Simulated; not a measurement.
Ideal-gas functions of CClF$_{2}$GeN (`N#[C][Ge]([F])([F])[Cl]`) at 600 K and 1 bar, from a frequency run at PBE0-D4/def2-TZVP.

Molar mass 172.08 g/mol, point group Cs (symmetry number 1), electronic degeneracy 1, moments of inertia 202.38, 297.856, 358.063 u Å². Harmonic wavenumbers (cm⁻¹, unscaled): 100, 122, 177, 218, 241, 340, 345, 465, 527, 753, 774, 2351.

Use S(trans) = R[1.5 ln M + 2.5 ln T − 1.1517]; rotational temperatures θ = 24.2544 K / I; S(rot) = R[ln(√π/σ · √(T³/θAθBθC)) + 1.5]; for each mode x = 1.438777 ν̃/T, S = R[x/(eˣ − 1) − ln(1 − e⁻ˣ)] and H = RT x/(eˣ − 1); 1 cm⁻¹ = 0.0119627 kJ/mol; R = 8.31446 J/(mol·K).

By hand: the entropy, in J/(mol·K).

Translation 187.6. Rotation: θ = 0.1198, 0.0814, 0.0677 K, giving 127.5. Vibration, mode by mode: 20.21, 18.56, 15.50, 13.80, 12.99, 10.24, 10.12, 7.83, 6.90, 4.45, 4.27, 0.20, in all 125.1. Electronic 0.0. Sum 440.2 J/(mol·K).

By hand: H − E and G − E in kJ/mol, counted from the electronic energy.

Zero-point energy ½ × 6413 × 0.0119627 = 38.4; thermal vibration 35.4; translation, rotation and pV give 4 RT = 20.0. H − E = 93.8 kJ/mol, and G − E = 93.8 − 600 × 440.2/1000 = -170.3 kJ/mol.

Vibration gives 28 % of the entropy, 38.8 J/(mol·K) of it from the modes under 150 cm⁻¹: soft modes count most, and the harmonic formula is weakest for them.

Wall-clock times of runs on this molecule (6 atoms): PBE0-D4/def2-TZVP relaxation, 12 s; PBE0-D4/def2-TZVP vibrational analysis, 58 s. They ran on 4 threads of Intel Xeon 6975P-C. The hosts were shared, and the program was a development build.
